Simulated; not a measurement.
CH5FOSi, closed shell: a pair in one relaxed arrangement.

Input (in.yaml):

```yaml
crystal:
  periodic: [false, false, false]
  atoms:
    - {symbol: C, position_ang: [-0.104417, -0.256125, -2.034492]}
    - {symbol: O, position_ang: [0.215990, 0.684328, -1.364403]}
    - {symbol: H, position_ang: [-0.096719, -0.205901, -3.140709]}
    - {symbol: H, position_ang: [-0.420722, -1.212157, -1.579651]}
    - {symbol: Si, position_ang: [0.096784, 0.243124, 1.622901]}
    - {symbol: F, position_ang: [-0.384214, -1.114993, 0.910479]}
    - {symbol: H, position_ang: [0.026382, -0.014000, 3.084588]}
    - {symbol: H, position_ang: [-0.826726, 1.341011, 1.265531]}
    - {symbol: H, position_ang: [1.493642, 0.534613, 1.235857]}
basis:
  gaussian: {orbitals: def2-SVP}
hamiltonian: {xc: pbe, dispersion: d4}
```

Launched with

```bash
dft run in.yaml --threads 4 --pin off --events-out ev --progress --plain --max-ram 9574MiB
```

The run's output:

```
Functional definition: PBE
  name "PBE"
  cite "Perdew, Burke & Ernzerhof, Phys. Rev. Lett. 77, 3865 (1996) doi:10.1103/PhysRevLett.77.3865"
  parent pbe
  parameter kappa = 0.804
  parameter beta = 0.06672455060314922
  exchange = pbe_x(kappa = kappa, mu = beta*pi^2/3)
  correlation = pbe_c(beta = beta)
935 factors; their error is unknown
mean field evaluation 1: about -13738.7309 eV, gradient 4.6e1 eV
mean field evaluation 2: about -13728.0670 eV, gradient 9.0e1 eV
mean field evaluation 4: about -13742.7619 eV, gradient 6.4e0 eV
mean field evaluation 8: about -13742.7778 eV, gradient 1.4e-1 eV
mean field -13742.77779135 eV, -505.0377686429 hartree, gradient 2.8e-5 eV, S^2 0.000000; 0 other end points of the search recorded, 0 dependent functions left out
reference -13742.77782412 eV, -505.0377698471 hartree; 21, 21 occupied and 64, 64 virtual orbitals, 935 factors
Total energy: -13742.90339350 eV, -505.0423844368 hartree
```

The lines “mean field evaluation” count trial sets of orbitals through the whole run, from several starts and some on an approximate energy, so they need not fall steadily or lie above the final value.

Hardware: 4 CPU threads of an Arm Neoverse V2, shared host. Wall time about 0.45 s.
